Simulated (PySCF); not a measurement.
Isomers of C2H4N2. Gas-phase values, no solvent. One relaxed conformer stands for each flexible species; it need not be the lowest. Strings in code marks are SMILES.

The HOMO–LUMO gap from two functionals at the same geometries (r2SCAN-D4/def2-TZVP), both in PySCF: PBE-D3(BJ)/def2-TZVP and r2SCAN-D4/def2-TZVP. 

```csv
species,r2SCAN-D4/def2-TZVP (eV)
`[H]/N=C/N=C` (C–N–C–N torsion 52°),4.44
`CN=C=N`,6.58
`C(NC)#N`,6.38
`C(=CN)=N`,3.58
`[H]/N=C/C=N/[H]` (N–C–C–N torsion 180°),4.03
`NC#CN`,5.98
```

Problem. What does PBE-D3(BJ)/def2-TZVP give for each?

Solution. 
- `[H]/N=C/N=C` (C–N–C–N torsion 52°): 3.96
- `CN=C=N`: 5.96
- `C(NC)#N`: 5.59
- `C(=CN)=N`: 3.12
- `[H]/N=C/C=N/[H]` (N–C–C–N torsion 180°): 3.57
- `NC#CN`: 4.98
Over these rows, drawn at random from the members with no instability flagged (it was tested for open shells, ions and some series alone), PBE minus r2SCAN-D4: mean -0.63 eV, from -1.00 eV to -0.46 eV.
